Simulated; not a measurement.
The numbers below are computed, except where a source is named.
Isoelectronic series with 12 electrons, all held in the configuration [Ne] 3s2, which need not be the ground one along the series. Code: a radial shooting solver on a logarithmic mesh with Libxc functionals. Model: Dirac Kohn-Sham, PBEsol, spin-unpolarised, spherical densities, point nucleus. Total energies (hartree) and mean radii <r> (bohr) (* marks an orbital that is empty in some or all of the ions):

ion     E (hartree)  3p3/2*   3p1/2*    3s1/2    2p3/2    2p1/2    2s1/2
Se22+   -2129.68554  0.4686   0.4631   0.4793   0.1691   0.1655   0.1927
Ru32+   -3726.23709  0.3384   0.3317   0.3476   0.1258   0.1213   0.1429
In37+   -4703.86390  0.2970   0.2896   0.3047   0.1114   0.1064   0.1259
Xe42+   -5806.74731  0.2643   0.2563   0.2706  0.09990  0.09440   0.1122
Pr47+    -7040.2042  0.2380   0.2292   0.2427  0.09049  0.08449   0.1009
Gd52+    -8410.5857  0.2163   0.2067   0.2195  0.08264  0.07612  0.09129
Tm57+    -9925.4999  0.1980   0.1877   0.1998  0.07599  0.06893  0.08304
W62+    -11594.1114  0.1825   0.1713   0.1827  0.07028  0.06265  0.07584
Au67+   -13427.5504  0.1690   0.1569   0.1678  0.06532  0.05711  0.06948
Po72+   -15439.4840  0.1573   0.1443   0.1546  0.06097  0.05214  0.06380
Ac77+   -17646.9363  0.1469   0.1330   0.1428  0.05711  0.04765  0.05866
Pu82+   -20071.5001  0.1378   0.1227   0.1321  0.05367  0.04353  0.05396
Es87+   -22741.2021  0.1295   0.1133   0.1223  0.05058  0.03971  0.04963
Rf92+   -25693.5076  0.1221   0.1046   0.1132  0.04779  0.03614  0.04559
Mt97+   -28980.4587  0.1154  0.09653   0.1047  0.04526  0.03275  0.04177
Fl102+  -32678.1653  0.1093  0.08882  0.09669  0.04294  0.02949  0.03811

Cost: 16 timed runs behind this needed 0.08 to 0.09 s of wall time each (median 0.08 s), on one thread (processor not recorded).
